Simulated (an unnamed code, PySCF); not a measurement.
C₃H₁₁NSSi (SMILES CS[SiH2]N(C)C), singlet, geometry from GFN2-xTB, with bond 17-6 at 1.8 times its length. Base run: CASSCF(4,5)/STO-3G (PySCF).

PySCF was given this input:
```python
from pyscf import gto, scf, mcscf
import numpy

mol = gto.M(
    atom='''
Si    0.119482   -0.760597   -0.155714
S     1.357393    0.924546    0.375878
C     2.980241    0.101357    0.408473
N    -1.545729   -0.396078   -0.284284
C    -2.081948    0.277926   -1.439988
C    -2.369287   -0.222167    0.885845
H     0.263222   -1.752303    0.905544
H     0.561979   -1.226352   -1.466159
H     3.200842   -0.307158   -0.572602
H     3.713101    0.855954    0.672042
H     2.972772   -0.688424    1.152974
H    -1.463723    0.068113   -2.308679
H    -3.096188   -0.082268   -1.634136
H    -2.124307    1.363461   -1.294510
H    -2.430210    0.829773    1.187496
H    -1.960769   -0.797022    1.712594
H    -4.191597   -0.863203    0.507030
''',
    basis='sto-3g',
    charge=0,
    spin=0,
    verbose=4,
)

mf = scf.RHF(mol)
mf.kernel()
mc = mcscf.CASSCF(mf, 5, 4)
mc.fix_spin_(ss=0.0)
mc.kernel()
occ = numpy.linalg.eigvalsh(mc.fcisolver.make_rdm1(mc.ci, mc.ncas, mc.nelecas))[::-1]
ss = mc.fcisolver.spin_square(mc.ci, mc.ncas, mc.nelecas)[0]
print('natural occupations', occ.round(4), ' <S^2>', round(ss, 4))
```

Programs used: unnamed code, PySCF; a row that names a program was run with it.

Each row names what was changed in the base input (with any setting that the change needs).

```
change                                                ΔE vs base (kcal/mol)       natural occupations  <S^2> of the state
----------------------------------------------------  ---------------------  ------------------------  ------------------
base                                                                  0.000  1.97 1.72 0.28 0.03 0.00                0.00
state_average = 2 states                                                [?]                         -                   -
orbitals = fixed (CASCI); correction = SC-NEVPT2                     -137.5  2.00 1.94 0.06 0.00 0.00                0.00
active space = 8 electrons, 7 orbitals                                  [?]                       [?]                0.00
code = unnamed                                                         0.019                         -                   -
active space = 2 electrons, 2 orbitals                                11.54                 1.72 0.28                0.00
conv_tol = 1e-5                                                       0.002  1.97 1.72 0.28 0.03 0.00                0.00
code = unnamed; correction = SC-NEVPT2, all electrons                 -151.1                         -                   -
correction = SC-NEVPT2                                               -151.2  1.97 1.72 0.28 0.03 0.00                0.00
start = MP2 natural orbitals                                          0.000  1.97 1.72 0.28 0.03 0.00                0.00
solver = newton                                                         [?]                       [?]                0.00
```

Q: Fill in the missing entries.

A: 
- state_average = 2 states, ΔE vs base (kcal/mol): 15.32
- active space = 8 electrons, 7 orbitals, ΔE vs base (kcal/mol): -10.22
- active space = 8 electrons, 7 orbitals, natural occupations: 2.00 1.98 1.97 1.72 0.28 0.03 0.03
- solver = newton, ΔE vs base (kcal/mol): 3.80
- solver = newton, natural occupations: 1.98 1.72 0.28 0.02 0.00

Active orbitals are taken around the Fermi level unless the row says otherwise; CASSCF can end in different local minima, and two programs can end on different orbitals. State-averaged rows give the lowest state.
